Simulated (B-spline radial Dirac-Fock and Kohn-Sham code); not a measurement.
# X-ray scattering factor of Po²⁹⁺

System: the Po²⁹⁺ ion in the configuration 1s2 2s2 2p6 3s2 3p6 3d10 4s2 4p6 4d10 4f9.

Level of theory: configuration-average Dirac-Fock orbitals; a radial B-spline solver. f₀ is the Fourier transform of the spherical electron density, S the Waller-Hartree incoherent function, and s = sin θ/λ. The electron scattering factor follows from the Mott-Bethe formula f_e = 0.023934 Å⁻¹·(Z − f₀)/s².

| s (Å⁻¹) | f₀ | S | f_e (Å) |
| --- | --- | --- | --- |
| 0 | 55.000 | 0.000 | – |
| 0.05 | 54.906 | 0.069 | 278.535 |
| 0.1 | 54.625 | 0.274 | 70.305 |
| 0.15 | 54.162 | 0.610 | 31.739 |
| 0.2 | 53.524 | 1.071 | 18.235 |
| 0.25 | 52.720 | 1.646 | 11.978 |
| 0.3 | 51.763 | 2.324 | 8.573 |
| 0.35 | 50.666 | 3.092 | 6.513 |
| 0.4 | 49.444 | 3.935 | 5.169 |
| 0.45 | 48.116 | 4.841 | 4.241 |
| 0.5 | 46.697 | 5.794 | 3.571 |
| 0.6 | 43.661 | 7.791 | 2.682 |
| 0.7 | 40.478 | 9.835 | 2.126 |
| 0.8 | 37.279 | 11.857 | 1.747 |
| 0.9 | 34.175 | 13.811 | 1.472 |
| 1 | 31.253 | 15.675 | 1.262 |
| 1.1 | 28.575 | 17.440 | 1.096 |
| 1.2 | 26.175 | 19.109 | 0.961 |
| 1.4 | 22.245 | 22.192 | 0.754 |
| 1.6 | 19.374 | 24.992 | 0.604 |
| 1.8 | 17.323 | 27.547 | 0.493 |
| 2 | 15.822 | 29.870 | 0.408 |
| 2.5 | 13.155 | 34.668 | 0.271 |
| 3 | 10.900 | 38.195 | 0.194 |
| 3.5 | 8.884 | 40.826 | 0.147 |
| 4 | 7.295 | 42.882 | 0.115 |
| 5 | 5.442 | 45.932 | 0.075 |
| 6 | 4.568 | 48.079 | 0.053 |

f₀ starts at the number of electrons, 55, and has fallen to half at s ≈ 1.14 Å⁻¹. The sum of ⟨r²⟩ over the electrons is 5.111 bohr². For an ion f_e diverges as s goes to zero, because of the net charge.

Values without a named source are computed, but for edge energies of neutral atoms, which are taken from tables.
